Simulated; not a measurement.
Reactions of `N[SiH](O)N[SiH3]`.

Computed with an electronic-structure code on PBE0-D4/def2-TZVP structures; ΔE is electronic, products minus reactants. CCSD(T)/CBS is the MP2 limit (def2-TZVPP, def2-QZVPP) plus CCSD(T) − MP2 in def2-TZVPP, frozen cores. This one scheme is used for every species. Functionals use def2-TZVPP. B3LYP here is the variant with VWN-RPA as its local correlation; programs differ in this. For Ge outer-core shells are correlated without core-valence functions, which leaves a few kJ/mol of doubt a bond. Scalar relativity is left out up to krypton. Each species was taken in one conformer, which may not be the lowest.

| reaction | ωB97M-V (kJ/mol) | CCSD/CBS(def2) (kJ/mol) | B3LYP-D4 (kJ/mol) | ωB97X-V (kJ/mol) | CCSD(T)/CBS(def2) (kJ/mol) |
| --- | --- | --- | --- | --- | --- |
| `N[SiH](O)N[SiH3]` + H–F → `O[SiH](F)N[SiH3]` + NH₃ | -92 | -92 | -93 | -93 | -90 |
| `N[SiH](O)N[SiH3]` + `C=C[SiH2]S` → `C=C[SiH2]S[SiH3]` + `N[SiH](N)O` | -10 | -9 | -9 | -10 | -11 |
| `N[SiH](O)N[SiH3]` + `N[SiH](O)O` → `N[Si@H](O)O[Si@@H](N)O` + `N[SiH3]` | -58 | -59 | -61 | -59 | -58 |
| `N[SiH](O)N[SiH3]` → `N[Si](N)(O)[SiH3]` | 66 | 65 | 59 | 60 | 63 |
| `N[SiH](O)N[SiH3]` + H₂O → `O[SiH](O)N[SiH3]` + NH₃ | -50 | -49 | -50 | -50 | -48 |
| `N[SiH](O)N[SiH3]` + `B[CH2][GeH2][NH2]` → `[NH2][GeH2][SiH](N)O` + `BCN[SiH3]` | 171 | 174 | 160 | 162 | 176 |
| `N[SiH](O)N[SiH3]` + `C=N` → `C=N[SiH](N)O` + `N[SiH3]` | 29 | 31 | 28 | 29 | 31 |
| `N[SiH](O)N[SiH3]` + `CNCN` → `CNC(N)[SiH3]` + `N[SiH](N)O` | 76 | 79 | 76 | 76 | 76 |
| `N[SiH](O)N[SiH3]` → `N[SiH](N)O` + `[SiH2]` | 285 | 285 | 285 | 299 | 289 |
| `N[SiH](O)N[SiH3]` + SiH₄ → `O[SiH]([SiH3])N[SiH3]` + NH₃ | 87 | 84 | 80 | 81 | 81 |

Largest T1 diagnostic: 0.014, for `[SiH2]`.

Wall times of runs on species here (2 to 15 atoms): B97M-V/def2-TZVPP single point (13 runs), 0.45 to 15 s each on 2 to 4 threads; PBE0-D4/def2-TZVP relaxation (23 runs), 0.76 s to 2.2 min each on 2 to 4 threads, plus one NVIDIA H100 GPU for 4 of the runs. They ran on various AMD EPYC, Arm Neoverse and Intel Xeon processors (where recorded). Some hosts and some GPUs were shared, so the times are rough. The program was a development build.
